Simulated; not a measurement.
`[SiH3][AlH][GeH3]`. The species carries charge 0 and has multiplicity 1.

Cartesian coordinates in Å:
```
Si -2.0611 -0.5765 -0.0991
Al 0.1232 -0.2888 0.9896
Ge 1.9829 0.6947 -0.3251
H -2.5652 0.7363 -0.5981
H -3.1084 -1.1567 0.7876
H -1.9279 -1.4691 -1.2876
H 0.3559 -0.7205 2.5023
H 1.6112 2.0999 -0.8436
H 2.2836 -0.1553 -1.5778
H 3.3058 0.8360 0.4518
```

What are the harmonic wavenumbers in cm⁻¹ at PBE0-D4/def2-TZVP (finite differences of forces, unscaled)? (Best estimate.)

The calculation gave: 30i, 16i, 76, 264, 291, 356, 364, 413, 471, 494, 613, 788, 858, 883, 884, 933, 938, 1906, 2116, 2121, 2133, 2191, 2198, 2210.

Wall-clock time of a run on this molecule: PBE0-D4/def2-TZVP vibrational analysis, 7.1 min. It ran on 2 threads of Intel Xeon at 2.5 GHz. Shared host; development build.
